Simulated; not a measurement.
A nudged elastic band was laid between two geometries of Cl2H2Si + H3N (9 atoms, charge 0, multiplicity 1).

Method: RKS B3LYP-D4/def2-SVP.

```json
{"movable images": "9", "climbing image": "yes", "spring": "5.0 eV/Å²", "optimiser": "quadratic models (default)", "start path": "through a guess of the saddle point", "force threshold": "0.05 eV/Å", "iteration limit": "60", "end points": "relaxed"}
```

First end point:

```xyz
9
Properties=species:S:1:pos:R:3
Si -0.508 -1.177 -0.417
H 0.971 -1.225 -0.435
Cl -1.213 -2.966 -1.178
Cl -1.162 -0.966 1.539
H -1.069 -0.079 -1.234
H 1.594 1.171 0.416
N 0.841 1.850 0.520
H 0.166 1.455 1.173
H 0.381 1.938 -0.384
```

Last end point:

```xyz
9
Properties=species:S:1:pos:R:3
Si -1.191 -0.209 -0.193
H 2.924 -0.583 0.556
Cl -0.216 -1.736 -1.229
Cl -1.699 -0.993 1.650
H -2.391 0.151 -0.974
H 2.344 -0.811 0.117
N -0.239 1.184 0.067
H 0.551 1.161 0.705
H -0.083 1.835 -0.699
```

Question: Which bonds break or form, and what moves?

Answer: Bonds broken: Si1–H2, H6–N7. Bonds formed: Si1–N7, H2–H6. Cl2H2Si + H3N becomes Cl2H3NSi + H2.

Question: Give the energies along the band, and the barrier.

Answer: The run converged. The highest image is number 5 of 0 to 10, 171.0 kJ/mol above the first end and 209.0 kJ/mol above the last; the last end lies 38.0 kJ/mol below the first. Neighbouring images differ by up to 1.5 eV, so the band resolves the path poorly. A vibrational analysis at the climbing image gives one clearly imaginary mode, 1490i cm⁻¹: a first-order saddle point. The orbitals stay closed-shell, which can raise the energy where a bond breaks towards radicals; this wasn't checked here.

```tsv
image	path coordinate (Å)	energy (kJ/mol)	Si1–H2 (Å)	H6–N7 (Å)	Si1–N7 (Å)
0	0.00	0.0	1.48	1.02	3.44
1	0.88	4.2	1.48	1.02	3.46
2	1.75	12.5	1.48	1.02	3.41
3	2.63	22.6	1.48	1.02	2.53
4	3.50	53.5	1.51	1.02	2.11
5	4.38	171.0	1.81	1.28	1.89
6	5.18	28.5	2.46	1.93	1.73
7	5.97	-27.6	3.23	2.47	1.71
8	6.77	-34.5	3.94	2.69	1.71
9	7.57	-36.2	4.04	3.02	1.71
10	8.36	-38.0	4.20	3.26	1.71
```

Question: What is the geometry of the highest image?

Answer: 
```xyz
9
Properties=species:S:1:pos:R:3:forces:R:3
Si -0.528 -0.537 -0.077 -0.01 0.00 0.00
H 1.154 -0.972 0.429 0.00 0.00 0.00
Cl -0.149 -1.704 -1.773 0.00 0.00 0.00
Cl -1.112 -1.260 1.799 0.00 0.00 0.00
H -1.848 0.010 -0.502 0.00 0.00 0.00
H 1.228 0.093 0.313 -0.01 0.00 0.00
N 0.465 1.070 -0.007 0.01 -0.01 0.00
H 0.187 1.742 0.714 0.00 0.00 0.00
H 0.602 1.560 -0.895 0.00 0.00 0.00
```

The run took 2.1 min on 2 threads of AMD EPYC 9R45 96-Core Processor (Zen 5), on a shared host, peak memory 0.21 GiB.
